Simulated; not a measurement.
Reactions of C$_{2}$H$_{8}$BClSi, SMILES `BC[SiH](C)Cl`.

Isolated molecules relaxed with PBE0-D4/def2-TZVP; ΔE leaves out vibrations. CCSD(T)/CBS is the MP2 limit (def2-TZVPP, def2-QZVPP) plus CCSD(T) − MP2 in def2-TZVPP, frozen cores. This one scheme is used for every species. DFT in def2-TZVPP. B3LYP here is the variant with VWN-RPA as its local correlation; programs differ in this. def2 core potentials past Kr. For Br, Ge, Sn outer-core shells are correlated without core-valence functions, which leaves a few kJ/mol of doubt a bond. Scalar relativity is left out up to krypton. Each species was taken in one conformer, which may not be the lowest. Close contacts that the SMILES don't draw, and that count in the energies: Br···B 2.47 Å in `CBCBr`.

| reaction | B3LYP-D4 (kJ/mol) | ωB97M-V (kJ/mol) | ωB97X-V (kJ/mol) | CCSD(T)/CBS(def2) (kJ/mol) |
| --- | --- | --- | --- | --- |
| `BC[SiH](C)Cl` + `N[SiH2][SiH2][SiH3]` → `B[SiH2][SiH2][SiH3]` + `C[SiH](Cl)CN` | 161 | 167 | 160 | 165 |
| `BC[SiH](C)Cl` + `CF` → `C[SiH](Cl)CF` + `BC` | 32 | 33 | 32 | 37 |
| `BC[SiH](C)Cl` + `NBCBr` → `BC[SiH](N)Cl` + `CBCBr` | 83 | 81 | 82 | 78 |
| `BC[SiH](C)Cl` + `[OH][AlH][Cl]` → `BC[O][AlH][Cl]` + `C[SiH2]Cl` | 116 | 124 | 118 | 129 |
| `BC[SiH](C)Cl` + `CC[O][Ge]([F])([O]CC)[O]CC` → `BC[SiH](F)Cl` + `CC[O][Ge]([CH3])([O]CC)[O]CC` | -70 | -70 | -67 | -73 |
| `BC[SiH](C)Cl` + `CSCN` → `CCSCN` + `BC[SiH2]Cl` | 56 | 56 | 52 | 53 |
| `BC[SiH](C)Cl` + HCl → `C[SiH](Cl)Cl` + `BC` | -84 | -84 | -84 | -81 |
| `BC[SiH](C)Cl` + HCl → `C[SiH](Cl)CCl` + BH₃ | 95 | 99 | 95 | 98 |
| `BC[SiH](C)Cl` + `C[O][SnH3]` → `C[SiH](Cl)[SnH3]` + `BCOC` | 88 | 94 | 91 | 98 |
| `BC[SiH](C)Cl` + `BCOC` → `CO[SiH](C)Cl` + `BCCB` | -115 | -128 | -120 | -131 |

Largest T1 diagnostic: 0.014, for `B[SiH2][SiH2][SiH3]`.

Wall times of runs on species here (2 to 29 atoms): PBE0-D4/def2-TZVPP single point (28 runs), 0.2 to 7.5 s each on 2 to 11 threads, plus one NVIDIA H100 GPU for 2 of the runs; CCSD(T)/def2-TZVPP single point (28 runs), 0.25 s to 7.8 min each on 2 to 11 threads, plus one NVIDIA H100 GPU for 2 of the runs. They ran on various Arm Neoverse and Intel Xeon processors (where recorded). Some hosts were shared, and the program was a development build.
